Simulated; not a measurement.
## Molecular dynamics of LiH17O9

Input:

```yaml
accuracy: low
crystal:
  lattice:
    - [7.173877, 0.0, 0.0]
    - [0.0, 7.173877, 0.0]
    - [0.0, 0.0, 7.173877]
  atoms:
    - { symbol: O, position: [0.13068709, 0.16220758, 0.19799659] }
    - { symbol: H, position: [0.18178835, 0.2065561, 0.07754578] }
    - { symbol: H, position: [0.2022137, 0.05067578, 0.22929938] }
    - { symbol: O, position: [0.37498528, 0.85953971, 0.80987946] }
    - { symbol: H, position: [0.40068845, 0.99342481, 0.83227952] }
    - { symbol: H, position: [0.33821259, 0.85257774, 0.67826492] }
    - { symbol: O, position: [0.64223002, 0.2001425, 0.45338387] }
    - { symbol: H, position: [0.68481172, 0.29675048, 0.3633941] }
    - { symbol: H, position: [0.66498081, 0.0852634, 0.37208907] }
    - { symbol: O, position: [0.62804694, 0.23251032, 0.85378676] }
    - { symbol: H, position: [0.49828442, 0.28206538, 0.85852522] }
    - { symbol: H, position: [0.65404017, 0.22615638, 0.71933169] }
    - { symbol: O, position: [0.91117126, 0.66499852, 0.28816671] }
    - { symbol: H, position: [0.85752446, 0.77170935, 0.21827223] }
    - { symbol: H, position: [0.98639951, 0.6000785, 0.19463427] }
    - { symbol: O, position: [0.78712363, -0.01332389, 0.112842] }
    - { symbol: H, position: [0.90194132, 0.06143065, 0.13536796] }
    - { symbol: H, position: [0.72608946, 0.05305182, 0.00792655] }
    - { symbol: O, position: [0.21283332, 0.67728493, 0.50525513] }
    - { symbol: H, position: [0.09158264, 0.69212255, 0.43510466] }
    - { symbol: H, position: [0.29551114, 0.63107022, 0.40665379] }
    - { symbol: O, position: [0.30113453, 0.60389159, 0.10975021] }
    - { symbol: H, position: [0.35856523, 0.69620448, 0.02691205] }
    - { symbol: H, position: [0.31194904, 0.48463925, 0.04166044] }
    - { symbol: Li, position: [1.20155651, 0.55466068, 0.74605011] }
    - { symbol: O, position: [0.25335133, 0.3304631, 0.85745879] }
    - { symbol: H, position: [0.21891278, 0.23574345, 0.76622043] }
basis:
  ecutwfc: 420.0
kpoints:
  mp_grid: { grid: [1, 1, 1] }
hamiltonian:
  xc: pbe
scf:
  occupations: { method: fermi_dirac, width: 0.02 }
  lower_state_search: "off"
md:
  timestep: 0.5
  n_steps: 300
  ensemble: nvt_langevin
  temperature: 250.0
  initial_velocities: maxwell_boltzmann
  seed: 2299
  friction: 0.02
```

Launched with:

```bash
$ dft run input.yaml --threads 1 --pin off --max-ram 3072MiB --backend cpu --events-out ev --progress --plain --runs-dir out
```

It starts from a partly relaxed structure (largest force component 1.86 eV/Å).

Output, in part (step lines):

```
md step     0: t =     0.00 fs  T =   240.7 K  F+E_penalty+E_count = -5586.15649782 eV  E_kin = 0.840190 eV  (9 SCF iters)
md step     1: t =     0.50 fs  T =   247.3 K  F+E_penalty+E_count = -5586.14915906 eV  E_kin = 0.863168 eV  (8 SCF iters)
md step     2: t =     1.00 fs  T =   231.5 K  F+E_penalty+E_count = -5586.10980151 eV  E_kin = 0.807789 eV  (8 SCF iters)
md step     3: t =     1.50 fs  T =   221.1 K  F+E_penalty+E_count = -5586.04973801 eV  E_kin = 0.771572 eV  (8 SCF iters)
md step     4: t =     2.00 fs  T =   199.7 K  F+E_penalty+E_count = -5585.99456485 eV  E_kin = 0.697015 eV  (8 SCF iters)
md step     5: t =     2.50 fs  T =   180.7 K  F+E_penalty+E_count = -5585.97013100 eV  E_kin = 0.630566 eV  (6 SCF iters)
md step     6: t =     3.00 fs  T =   182.2 K  F+E_penalty+E_count = -5585.98194078 eV  E_kin = 0.635836 eV  (6 SCF iters)
md step     7: t =     3.50 fs  T =   193.7 K  F+E_penalty+E_count = -5586.01811684 eV  E_kin = 0.676040 eV  (6 SCF iters)
[... lines left out ...]
md step   300: t =   150.00 fs  T =   269.5 K  F+E_penalty+E_count = -5586.31503071 eV  E_kin = 0.940545 eV  (8 SCF iters)
```

The steps, from the saved trajectory:

```tsv
time (fs)	T (K)	potential energy less start (eV)
0.0	241	0.000
5.0	224	0.072
10.0	192	0.167
15.0	216	0.167
20.0	226	0.207
25.0	190	0.214
30.0	190	0.282
35.0	158	0.280
40.0	183	0.303
45.0	180	0.250
50.0	229	0.158
55.0	192	0.191
60.0	194	0.163
65.0	201	0.157
70.0	205	0.166
75.0	167	0.267
80.0	188	0.185
85.0	198	0.143
90.0	237	0.108
95.0	215	0.132
100.0	194	0.183
105.0	238	0.163
110.0	239	0.178
115.0	276	0.140
120.0	277	0.165
125.0	267	0.203
130.0	294	0.152
135.0	264	0.068
140.0	308	-0.023
145.0	326	-0.223
150.0	269	-0.159
```

All steps were run. A run of 0.15 ps of so small a system gives no equilibrium averages. Limits of this set-up: coarse k mesh, low accuracy level.

Mean squared displacements from the first frame to the last, about the centre of mass: O 0.14 Å², H 0.16 Å², Li 0.73 Å².

Last frame:

```xyz
27
Lattice="7.1739 0.0000 0.0000 0.0000 7.1739 0.0000 0.0000 0.0000 7.1739" Properties=species:S:1:pos:R:3
O 1.065 1.319 1.204
H 1.325 1.634 0.299
H 1.864 1.027 1.719
O 2.642 5.983 5.436
H 3.346 6.654 5.673
H 2.356 6.318 4.605
O 4.232 1.425 2.492
H 4.805 2.143 2.236
H 4.731 0.647 2.107
O 4.285 1.099 5.782
H 3.518 1.817 5.875
H 4.587 1.085 4.840
O 6.236 4.508 1.921
H 6.058 5.448 1.689
H 6.777 4.175 1.222
O 5.869 -0.019 0.740
H 6.779 0.385 0.781
H 5.396 0.421 -0.033
O 1.474 4.687 3.438
H 0.531 4.705 3.147
H 1.909 4.625 2.595
O 2.048 4.258 0.889
H 2.193 4.979 0.279
H 2.228 3.425 0.398
Li 9.419 4.157 5.055
O 2.103 2.465 5.904
H 1.697 1.748 5.352
```

Run time: 7.1 min on 1 thread of Arm Neoverse V2, on a shared host, peak memory 0.39 GiB.
